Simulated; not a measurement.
Gas-phase electronic energies from the program, PBE0-D4/def2-TZVP geometries. CCSD(T)/CBS is the MP2 limit (def2-TZVPP, def2-QZVPP) plus CCSD(T) − MP2 in def2-TZVPP, frozen cores. This one scheme is used for every species. DFT in def2-TZVPP. No spin–orbit coupling; open shells (•) take unrestricted orbitals. Each species was taken in one conformer, which may not be the lowest.

Reaction (homolysis of the C–Si bond): `FC[SiH](F)S` → `[CH2]F`• + `F[SiH]S`•

`FC[SiH](F)S`:

Z-matrix (Å, degrees):
```
C
Si 1 1.886
F 1 1.391 2 110.4
H 1 1.095 2 110.5 3 -119.8
H 1 1.095 2 111.2 3 120.0
S 2 2.111 1 109.6 3 45.2
F 2 1.598 1 107.8 3 -77.0
H 2 1.480 1 111.5 3 165.2
H 6 1.346 2 92.4 1 -37.2
```

`[CH2]F`•:

```xyz
4

C    -0.050   -0.076    0.115
F     0.964   -0.209   -0.737
H    -1.015   -0.372   -0.273
H     0.101    0.657    0.896
```

`F[SiH]S`•:

```xyz
5

F     0.057   -1.172    1.326
Si    0.336   -0.619   -0.152
S    -0.459    1.325   -0.456
H     1.810   -0.469   -0.307
H    -1.744    0.935   -0.411
```

| level | ΔE (kJ/mol) |
| --- | --- |
| PBE-D4 | 348.9 |
| revPBE | 319.4 |
| CCSD(T)/def2-SVP | 354.4 |
| SCS-MP2/def2-TZVPP | 375.0 |

Problem. What does CCSD(T)/CBS give? (Best estimate.)

Solution. The program gave: +374.9 kJ/mol. The listed levels differ from it by -26.0, -55.5, -20.5, 0.1 kJ/mol.

Largest T1 diagnostic among the species: 0.015.

At CCSD(T), def2-SVP lies −20.5 kJ/mol from the extrapolated value and def2-TZVPP −10.2 kJ/mol: correlation converges slowly with the basis, and small sets miss more of it in the bonded molecule than in its fragments. From PBE to PBE0 (25 % exact exchange), in def2-TZVPP and without D4, ΔE moves by +5.1 kJ/mol. In def2-TZVPP, CCSD(T) changes the Hartree–Fock value by +100.2 kJ/mol (the triples alone add +6.9 kJ/mol) and MP2 changes it by +110.8 kJ/mol; breaking electron pairs costs correlation energy, which Hartree–Fock lacks.

CCSD(T)/CBS has its own doubt, a few kJ/mol and more with outer-core shells, so smaller differences from it don't rank the levels.

Wall-clock times of runs on species here (4 to 9 atoms): PBE-D4/def2-TZVPP single point (3 runs), 0.9 to 2.3 s each; CCSD(T)/def2-SVP single point (3 runs), 0.6 to 3.7 s each; MP2/def2-QZVPP single point (2 runs), 11 to 13 s each; PBE0-D4/def2-TZVP relaxation (3 runs), 4.9 to 24 s each; CCSD(T)/def2-TZVPP single point (3 runs), 2.9 to 99 s each; PBE0-D4/def2-TZVP vibrational analysis (3 runs), 8 s to 1.9 min each. They ran on 2 to 4 threads of Arm Neoverse V2 (where recorded). Some hosts were shared with other jobs. The program was a development build.
